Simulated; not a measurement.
Zero-point energy: PBE against PBE0 for 12 period-3 main-group species (kcal/mol; each level at its own relaxed geometries; where no basis is named, def2-TZVP; DFT functionals carry a dispersion term only where D3 is named).

```csv
species,quantity,PBE,PBE0,PBE − PBE0
"CH9NSi2 (SMILES C[Si@H](N)[SiH3]), singlet",harmonic zero-point energy,58.56,60.35,-1.79
"H2O3Si3, bonds 1 H–O, 1 H–Si, 5 O–Si, 3 Si–Si (C1), singlet",harmonic zero-point energy,20.09,21.07,-0.98
"C2H8F2Si2 (SMILES F[SiH2]CC[SiH2]F), singlet",harmonic zero-point energy,58.12,59.99,-1.87
"C2H6F2Si2, C=[Si](C)[SiH](F)F (C1), singlet",harmonic zero-point energy,47.16,48.72,-1.56
"CH6F2Si2 (SMILES C[SiH2][SiH](F)F), singlet",harmonic zero-point energy,41.84,43.19,-1.35
"C2H9FSi2 (SMILES C[Si](C)(F)[SiH3]), singlet",harmonic zero-point energy,61.78,63.63,-1.85
"C2H10OSi2 (SMILES C[SiH2][Si@@H](C)O), singlet",harmonic zero-point energy,69.14,71.26,-2.12
"H5NSi2, N1[SiH2][SiH2]1 (C2v), singlet",harmonic zero-point energy,29.71,30.86,-1.15
"C2H7FSi (SMILES FCC[SiH3]), singlet",harmonic zero-point energy,50.47,52.15,-1.68
"CH12Si4 (SMILES C[Si]([SiH3])([SiH3])[SiH3]), singlet",harmonic zero-point energy,68.28,70.40,-2.12
"C2H5AlO (SMILES C=[CH][AlH][OH]), singlet",harmonic zero-point energy,37.91,39.16,-1.25
"C2H9NSi2 (SMILES N[C@@H]1C[SiH2][SiH2]1), singlet",harmonic zero-point energy,64.08,66.31,-2.23
```

Over these rows PBE lies above PBE0 in 0 and below it in 12. Mean signed difference -1.66 kcal/mol (median -1.73), mean absolute 1.66 kcal/mol. Range: -2.23 (C2H9NSi2 (SMILES N[C@@H]1C[SiH2][SiH2]1), singlet) to -0.98 (H2O3Si3, bonds 1 H–O, 1 H–Si, 5 O–Si, 3 Si–Si (C1), singlet); the mean absolute value is 3.2 % of the mean PBE0 value.

PBE0 is itself an approximate functional, so these are differences between two approximations. How the rows were picked: each rests on the lowest structure that PBE0 found for a species, here main-group singlets alone, and only if it has the bonds drawn (isomer and cluster sets apart). 305 such values of this class stand on points that pass the checks (modes over 15 cm⁻¹, clear bonding, no singlet with degenerate open orbitals and, where defined, T1 under 0.022 for singlets or 0.03 for open shells and <S²> within 0.1 of the pure value); species with a large T1 in CCSD(T) are not taken. For 292 of them PBE reaches like points (same bonds, angles within 12°, torsions within 30°, angle sums at three-coordinate atoms within 8°) that pass too; the other 13 are left out, so the spread may be understated. These 12, one a species, are a random draw from those not tabulated elsewhere. Differences are taken before rounding.

C2H5AlO (SMILES C=[CH][AlH][OH]), singlet: The multiplicity was held at 1; other spin states were not compared, and one may lie lower.
